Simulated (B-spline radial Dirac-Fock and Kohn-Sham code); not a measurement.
Atomic SCF run for Bk

ΔSCF core binding energies without Breit or QED terms, calculated with a radial B-spline solver. Keys: rel is the Hamiltonian (dirac, or spin-free x2c and nr, where L3 and M5 stand for the whole 2p and 3d shells), method is hf or an exchange,correlation pair (spin-unpolarised, also for the hole states), nuc the nuclear model, radius_factor scales its radius, rmax is the box in bohr, h the logarithmic mesh step, order the B-spline order, points the quadrature points per cell, c_factor scales the speed of light, and damp, ndamp, maxit and tol steer the iteration. The run stops when the commutator error falls below 10·tol·max(1, Z/10), or the numerical noise floor, and the energy has settled to about 1e-8 Ha; the virial ratio is −V/T.

Input (task.json):

```json
{"items": [{"Z": 97, "q": 0, "cfg": [[1, 0, 2], [2, 0, 2], [2, 1, 6], [3, 0, 2], [3, 1, 6], [3, 2, 10], [4, 0, 2], [4, 1, 6], [4, 2, 10], [4, 3, 14], [5, 0, 2], [5, 1, 6], [5, 2, 10], [5, 3, 9], [6, 0, 2], [6, 1, 6], [7, 0, 2]], "A": 247, "rrms": 5.8153, "do": "settings", "holes": ["K", "L3", "M5"],
  "settings": [{"rel": "dirac", "method": "hf", "nuc": "fermi", "radius_factor": 1.0, "rmax": 45.0, "h": 0.3, "order": 3, "points": 10, "c_factor": 1.0, "maxit": 60, "damp": 0.5, "ndamp": 3, "tol": 1e-08}]}]}
```

Command: `python xray2_run.py task.json out`

Ground-state iterations:

```
iter   energy (Ha)        error
   1   -32149.19962880  4.45e+00
   2   -32165.36287959  7.86e-01
   3   -32176.89360721  2.48e-01
   4   -32177.98551957  8.59e-02
   5   -32178.18961046  3.59e-02
   6   -32178.20986439  1.14e-02
   7   -32178.21231505  4.84e-03
   8   -32178.21341892  2.69e-03
   9   -32178.21360328  2.50e-04
  10   -32178.21360851  5.29e-05
  11   -32178.21360875  1.20e-05
  12   -32178.21360876  1.17e-06
  13   -32178.21360876  1.79e-07
```

The ground state converged in 13 iterations, with total energy -32178.21361 Ha, virial ratio 1.79361 and highest orbital energy -5.30 eV. ΔSCF binding energies: K (1s) 132439.7 eV, L3 (2p3/2) 19510.7 eV, M5 (3d5/2) 4143.4 eV.

**Question.** One setting is unsound. Which, and why?

**Answer.** order is too low for an accurate radial basis. With the default settings (Dirac Hartree-Fock): The ground state converged in 13 iterations, with total energy -32183.53458 Ha, virial ratio 1.79364 and highest orbital energy -5.34 eV. ΔSCF binding energies: K (1s) 132441.7 eV, L3 (2p3/2) 19508.1 eV, M5 (3d5/2) 4140.3 eV.
